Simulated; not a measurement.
The numbers below are computed, except where a source is named.
The americium ion Am3+, configuration [Rn] 5f6. Level of theory: Dirac Kohn-Sham, PBE, spin-unpolarised, spherical densities, point nucleus; open shells fill j = l - 1/2 first (a radial shooting solver on a logarithmic mesh with Libxc functionals).

Radial electron density D(r) = 4 pi r^2 rho(r):

r (bohr),D(r) (e/bohr)
0.002831,87.75
0.003295,99.94
0.003836,112.2
0.004466,124.0
0.005199,134.5
0.006053,142.8
0.007047,148.3
0.008203,150.3
0.00955,148.7
0.01112,144.2
0.01294,138.1
0.01507,132.8
0.01754,130.9
0.02042,134.7
0.02377,144.9
0.02768,159.7
0.03222,174.8
0.03751,184.3
0.04367,183.7
0.05083,173.1
0.05918,158.7
0.06945,150.2
0.08085,155.5
0.09412,170.3
0.1096,181.1
0.1276,174.2
0.1485,149.4
0.1729,123.0
0.2013,113.8
0.2343,123.2
0.2727,132.6
0.3175,123.3
0.3696,95.50
0.4303,66.16
0.501,49.36
0.5832,44.31
0.679,41.54
0.7904,35.28
0.9202,26.98
1.071,20.01
1.247,15.32
1.452,11.78
1.704,8.229
1.983,5.072
2.309,2.623
2.688,1.117
3.129,0.3854
3.643,0.1051
4.241,0.02189
4.937,0.003393
5.748,0.0003842

D(r) has 4 maxima, at r = 0.00827, 0.0403, 0.112, 0.277 bohr, and minima at 0.0173, 0.0706, 0.198 bohr, inside which lie 2.09, 10.83, 30.15 electrons.

The run behind this took 0.26 s of wall time on one thread (processor not recorded).
